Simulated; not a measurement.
Species: Rn66+. Configuration: [Ne] 3s1.75 3p6 3d2 4s0.25 (fractional occupations, a model configuration). Method: Dirac Kohn-Sham, PBE, spin-unpolarised, spherical densities, finite nucleus; open shells fill j = l - 1/2 first; Fermi nuclear charge, rms radius 5.6915 fm; computed with a radial shooting solver on a logarithmic mesh with Libxc functionals.

Unscreened Slater integrals over Kohn-Sham orbitals (hartree). Large and small components are both included. Empty in this configuration: 3d5/2.

integral,value
"F0(4s1/2,4s1/2)",3.0493
"F0(4s1/2,3d3/2)",3.8236
"G2(4s1/2,3d3/2)",0.36600
"F0(4s1/2,3p3/2)",3.7122
"G1(4s1/2,3p3/2)",0.39639
"F0(4s1/2,3p1/2)",3.7907
"G1(4s1/2,3p1/2)",0.40233
"F0(4s1/2,3d5/2)",3.7991
"G2(4s1/2,3d5/2)",0.37056
"F0(3d3/2,3d3/2)",6.6708
"F2(3d3/2,3d3/2)",3.4241
"F0(3d3/2,3p3/2)",6.0359
"F2(3d3/2,3p3/2)",2.8181
"G1(3d3/2,3p3/2)",2.8224
"G3(3d3/2,3p3/2)",1.9175
"F0(3d3/2,3p1/2)",6.3773
"G1(3d3/2,3p1/2)",3.4053
"F0(3d3/2,3d5/2)",6.5640
"F2(3d3/2,3d5/2)",3.3872
"G2(3d3/2,3d5/2)",3.2923
"G4(3d3/2,3d5/2)",2.1325
"F0(3p3/2,3p3/2)",5.6731
"F2(3p3/2,3p3/2)",2.8085
"F0(3p3/2,3p1/2)",5.9332
"G2(3p3/2,3p1/2)",2.7906
"F0(3p3/2,3d5/2)",5.9586
"F2(3p3/2,3d5/2)",2.8339
"G1(3p3/2,3d5/2)",2.9028
"G3(3p3/2,3d5/2)",1.9736
"F0(3p1/2,3p1/2)",6.2526
"F0(3p1/2,3d5/2)",6.2847
"G3(3p1/2,3d5/2)",2.2289
"F0(3d5/2,3d5/2)",6.4643
"F2(3d5/2,3d5/2)",3.3587
"F4(3d5/2,3d5/2)",2.1771

The run behind this took 0.12 s (wall time) on one thread (processor not recorded).
